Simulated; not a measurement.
Reactions of C2H8ClNSi (`C[Si](C)(N)Cl`).

Computed with an electronic-structure code on PBE0-D4/def2-TZVP structures; ΔE is electronic, products minus reactants. CCSD(T)/CBS adds triple-zeta CCSD(T) − MP2 to the extrapolated MP2 energy (def2 sets, frozen cores). This one scheme is used for every species. DFT in def2-TZVPP. Open shells (•) are unrestricted, without spin–orbit coupling. For Se outer-core shells are correlated without core-valence functions, which leaves a few kJ/mol of doubt a bond. Scalar relativity is left out up to krypton. One conformer a species, not always the lowest.

```csv
reaction,B2PLYP (kcal/mol),HF/CBS(def2) (kcal/mol),CCSD(T)/CBS(def2) (kcal/mol)
`C[Si](C)(N)Cl` + `NC(N)=O` → `CNC(N)=O` + `C[SiH](N)Cl`,17.7,16.1,18.5
`C[Si](C)(N)Cl` → `[CH3]`• + `C[Si](N)Cl`•,93.2,70.8,98.3
`C[Si](C)(N)Cl` + `NC[SeH]` → `C[Se]CN` + `C[SiH](N)Cl`,8.1,8.9,9.0
`C[Si](C)(N)Cl` → `CCl` + `C[Si]N`,81.7,81.8,84.7
`C[Si](C)(N)Cl` → `CC(Cl)[SiH2]N`,56.4,56.6,56.3
`C[Si](C)(N)Cl` → `CC` + `N[Si]Cl`,41.3,40.6,45.2
`C[Si](C)(N)Cl` → `[CH2]` (triplet) + `C[SiH](N)Cl`,113.4,79.4,116.3
`C[Si](C)(N)Cl` + HCl → `C[Si](C)(Cl)Cl` + NH₃,-10.2,-9.8,-10.4
`C[Si](C)(N)Cl` + H₂O → `C[Si](C)(O)Cl` + NH₃,-11.4,-12.4,-10.1
`C[Si](C)(N)Cl` + H₂O → `C[Si](N)(O)Cl` + CH₄,-27.9,-30.6,-25.8
```

Largest T1 diagnostic: 0.014, for `NC(N)=O`.

Wall-clock times of runs on species here (2 to 13 atoms): PBE0-D4/def2-TZVPP single point (21 runs), 0.2 to 5.5 s each on 2 to 4 threads; PBE0-D4/def2-TZVP vibrational analysis (18 runs), 0.8 s to 4.1 min each on 2 to 4 threads, plus one NVIDIA H100 GPU for one of the runs. They ran on various AMD EPYC and Arm Neoverse processors (where recorded). Some hosts and some GPUs were shared, and the program was a development build.
